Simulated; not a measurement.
Relaxation of HfI3 (intended: SMILES [I][Hf]([I])[I]; bond Hf1-I2 stretched by 0.5 A). Method: PBE/def2-TZVP with def2 ECPs, unrestricted.

Input:
```yaml
crystal:
  periodic: [false, false, false]
  atoms:
    - { symbol: Hf, position_ang: [0.1013, 0.081, 0.0425] }
    - { symbol: I, position_ang: [-2.4403, -1.8732, -0.3303] }
    - { symbol: I, position_ang: [0.0451, 2.5258, -1.1514] }
    - { symbol: I, position_ang: [2.294, -0.7336, 1.4391] }
basis:
  gaussian: { orbitals: def2-TZVP }
hamiltonian:
  xc: pbe
magnetization:
  spin_polarized: true
  initial_magnetization: 1
relax:
  f_tol: 0.004
  max_steps: 150
  escape_saddle: false
```

Output:

```
[...]
integrals: 0.14 GiB planned
1446 factors; their error is unknown
mean field: 0.97 GiB planned
mean field evaluation 1: about -25612.5387 eV, gradient 1.1e1 eV
mean field evaluation 2: about -25596.3004 eV, gradient 5.2e1 eV
mean field evaluation 4: about -25613.0986 eV, gradient 7.0e0 eV
mean field evaluation 8: about -25613.4081 eV, gradient 1.7e-1 eV
mean field evaluation 16: about -25613.3889 eV, gradient 6.7e-4 eV
mean field evaluation 32: about -25613.2694 eV, gradient 1.7e0 eV
mean field -25613.38893225 eV, -941.2746818814 hartree, gradient 4.5e-5 eV, S^2 0.757047; 4 other end points of the search recorded, 0 dependent functions left out
the calculation of the forces begins
reference -25613.38897078 eV, -941.2746832975 hartree; 44, 43 occupied and 146, 147 virtual orbitals, 1446 factors
relax step   1: F+E_penalty+E_count = -25613.38893225 eV  Δ(F+E_penalty+E_count) = +0.000e0 eV  max|allowed force component| = 1.703e0 eV/Å  Δτ_max = 0.0000 Å  (87 SCF iters, accepted)
these checks for a lower state are left out or cut short: starts, cluster_reference, orbital_swaps, neighbouring_geometries, increment
integrals: 0.14 GiB planned
1446 factors; their error is unknown
mean field: 0.99 GiB planned
mean field -25613.97129511 eV, -941.2960833219 hartree, gradient 1.7e-5 eV, S^2 0.755849; 0 other end points of the search recorded, 0 dependent functions left out
the calculation of the forces begins
reference -25613.97133305 eV, -941.2960847163 hartree; 44, 43 occupied and 146, 147 virtual orbitals, 1446 factors
relax step   2: F+E_penalty+E_count = -25613.97129511 eV  Δ(F+E_penalty+E_count) = -5.824e-1 eV  max|allowed force component| = 1.390e0 eV/Å  Δτ_max = 0.1954 Å  (38 SCF iters, accepted)
these checks for a lower state are left out or cut short: starts, cluster_reference, orbital_swaps, neighbouring_geometries, increment
integrals: 0.14 GiB planned
1446 factors; their error is unknown
mean field: 1.00 GiB planned
mean field -25614.09493466 eV, -941.3006269916 hartree, gradient 2.3e-5 eV, S^2 0.755444; 0 other end points of the search recorded, 0 dependent functions left out
the calculation of the forces begins
reference -25614.09497239 eV, -941.3006283783 hartree; 44, 43 occupied and 146, 147 virtual orbitals, 1446 factors
relax step   3: F+E_penalty+E_count = -25614.09493466 eV  Δ(F+E_penalty+E_count) = -1.236e-1 eV  max|allowed force component| = 1.519e0 eV/Å  Δτ_max = 0.1950 Å  (38 SCF iters, accepted)
these checks for a lower state are left out or cut short: starts, cluster_reference, orbital_swaps, neighbouring_geometries, increment
integrals: 0.14 GiB planned
1446 factors; their error is unknown
mean field: 1.00 GiB planned
mean field evaluation 64: about -25614.1970 eV, gradient 2.4e-5 eV
mean field -25614.19695980 eV, -941.3043763463 hartree, gradient 2.4e-5 eV, S^2 0.755474; 0 other end points of the search recorded, 0 dependent functions left out
the calculation of the forces begins
reference -25614.19699754 eV, -941.3043777334 hartree; 44, 43 occupied and 146, 147 virtual orbitals, 1446 factors
relax step   4: F+E_penalty+E_count = -25614.19695980 eV  Δ(F+E_penalty+E_count) = -1.020e-1 eV  max|allowed force component| = 1.182e-2 eV/Å  Δτ_max = 0.1070 Å  (36 SCF iters, accepted)
these checks for a lower state are left out or cut short: starts, cluster_reference, orbital_swaps, neighbouring_geometries, increment
integrals: 0.14 GiB planned
1446 factors; their error is unknown
mean field: 1.00 GiB planned
mean field -25614.19717145 eV, -941.3043841244 hartree, gradient 1.7e-5 eV, S^2 0.755472; 0 other end points of the search recorded, 0 dependent functions left out
the calculation of the forces begins
reference -25614.19720920 eV, -941.3043855117 hartree; 44, 43 occupied and 146, 147 virtual orbitals, 1446 factors
relax step   5: F+E_penalty+E_count = -25614.19717145 eV  Δ(F+E_penalty+E_count) = -2.117e-4 eV  max|allowed force component| = 1.145e-3 eV/Å  Δτ_max = 0.0127 Å  (32 SCF iters, accepted)
integrals: 0.14 GiB planned
1446 factors; their error is unknown
mean field: 1.00 GiB planned
mean field evaluation 96: about -25614.0802 eV, gradient 1.7e0 eV
mean field -25614.19717145 eV, -941.3043841244 hartree, gradient 1.6e-5 eV, S^2 0.755472; 5 other end points of the search recorded, 0 dependent functions left out
the calculation of the forces begins
reference -25614.19720920 eV, -941.3043855117 hartree; 44, 43 occupied and 146, 147 virtual orbitals, 1446 factors
Total energy: -25614.19720920 eV, -941.3043855117 hartree
Atom 0 at    -0.001080    -0.000460     0.000463 Å, force     0.001011     0.000395    -0.000214 eV/Å
Atom 1 at    -2.119456    -1.645519    -0.268333 Å, force     0.000966     0.000815     0.000266 eV/Å
Atom 2 at    -0.034455     2.440733    -1.141477 Å, force    -0.001145    -0.000280    -0.000251 eV/Å
Atom 3 at     2.155091    -0.794754     1.409248 Å, force    -0.000833    -0.000930     0.000199 eV/Å
Dipole moment:    -0.000033     0.000103     0.000157 e Å
```

Vibrations at the relaxed geometry, end of the output:

```
integrals: 0.14 GiB planned
1446 factors; their error is unknown
mean field: 1.00 GiB planned
mean field evaluation 192: about -25614.2150 eV, gradient 6.3e-1 eV
mean field -25614.19713657 eV, -941.3043828427 hartree, gradient 6.3e-7 eV, S^2 0.755470; 0 other end points of the search recorded, 0 dependent functions left out
the calculation of the forces begins
reference -25614.19717428 eV, -941.3043842283 hartree; 44, 43 occupied and 146, 147 virtual orbitals, 1446 factors
Total energy: -25614.19718402 eV, -941.3043845862 hartree
Atom 0 at    -0.001080    -0.000460     0.000463 Å, force     0.000764     0.000374    -0.000312 eV/Å
Atom 1 at    -2.119456    -1.645519    -0.268334 Å, force     0.000988     0.000775     0.000291 eV/Å
Atom 2 at    -0.034455     2.440733    -1.141477 Å, force    -0.001143    -0.000084    -0.000345 eV/Å
Atom 3 at     2.155091    -0.794754     1.409248 Å, force    -0.000608    -0.001065     0.000366 eV/Å
Dipole moment:    -0.000035     0.000103     0.000160 e Å
Vibrations: 32.44 37.77 37.79 154.73 211.16 211.19 cm⁻¹, zero-point energy 0.042469 eV
```

Outcome: the intended bonds are there; minimum. Spin–orbit coupling is left out, which matters for heavy atoms. The multiplicity was held at 2; other spin states were not compared, and one may lie lower. <S²> = 0.76. Bonds are judged by distance (1.2 times the sum of covalent radii, 1.32 for bridging hydrogen, 1.5 where pieces are held stiffly; atoms across a flat four-ring of two O, N, S or halogen bridges, and doubly bridged s-block atoms, are not joined).
